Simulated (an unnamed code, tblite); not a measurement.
Removing and adding an electron: Ti(1,3-C5H3Me2)Cl3 (C7H9Cl3Ti). Total charge 0; singlet. Geometry: r2SCAN-D4/def2-SVP. The unnamed code, gas phase; energy differences of separate SCF runs; the oxidised species was run as a doublet alone; the reduced species was run as a doublet alone.

```
atom    x (Å)    y (Å)    z (Å)
 Ti1  -1.4810  -0.0476   0.0423
  C2   0.5197   2.5352  -0.7217
  C3   0.5221   1.1767  -0.1005
  C4   0.7231  -0.0611  -0.7748
  C5   0.6060  -1.1304   0.1578
  C6   0.7093  -2.5890  -0.1470
  C7   0.3452  -0.5409   1.4311
  C8   0.2949   0.8659   1.2737
  H9  -0.0974   3.2342  -0.1399
 H10   1.5456   2.9390  -0.7674
 H11   0.1277   2.5006  -1.7492
 H12   0.8802  -0.1756  -1.8474
 H13   1.7611  -2.9195  -0.0904
 H14   0.1245  -3.1845   0.5689
 H15   0.3427  -2.8095  -1.1612
 H16   0.1513  -1.0914   2.3520
 H17   0.0552   1.5910   2.0518
Cl18  -2.6251   1.7505   0.6780
Cl19  -2.4970  -1.7510   1.0485
Cl20  -2.0080  -0.2927  -2.1044
```

The xTB rows come from tblite. B3LYP takes the VWN-RPA correlation. HOMO above LUMO, or a gap near zero within one spin, warns that the state may not be the lowest or that an electron is smeared out.

```csv
level,−HOMO (eV),vertical IE (eV),−LUMO (eV),vertical EA (eV),HOMO–LUMO gap (eV),IE − EA (eV),remarks
GFN1-xTB,11.94,14.23,10.31,7.90,1.63,6.33,–
GFN2-xTB,10.71,13.00,8.93,6.49,1.78,6.51,–
PBE-D4/def2-TZVP,6.37,8.70,3.61,1.16,2.76,7.54,"HOMO above zero (-1 doublet), gap within one spin near zero (+1 doublet)"
B3LYP-D4/def2-TZVP,7.24,8.98,2.95,1.65,4.29,7.33,–
PBE0-D4/def2-TZVP,7.46,9.01,2.72,1.67,4.74,7.34,–
```

   A HOMO above zero means that the electron is unbound at that level or that self-interaction error raises the level; the energy of removing that electron tells which. Raw xTB energy differences between charge states are shifted by several eV; the methods need an empirical correction for them. Sets without diffuse functions give affinities that are too small.

Wall-clock times with 20 atoms in the input: PBE-D4/def2-TZVP single point in the unnamed code (3 runs), 4.3 to 22 s each on 6 threads; B3LYP-D4/def2-TZVP single point in the unnamed code (3 runs), 11 to 60 s each on 6 threads; PBE0-D4/def2-TZVP single point in the unnamed code (3 runs), 17 to 69 s each on 6 threads. They ran on Intel Xeon 6975P-C. Each time covers all that its run computed. The hosts were shared with other jobs. The unnamed code was a development build.
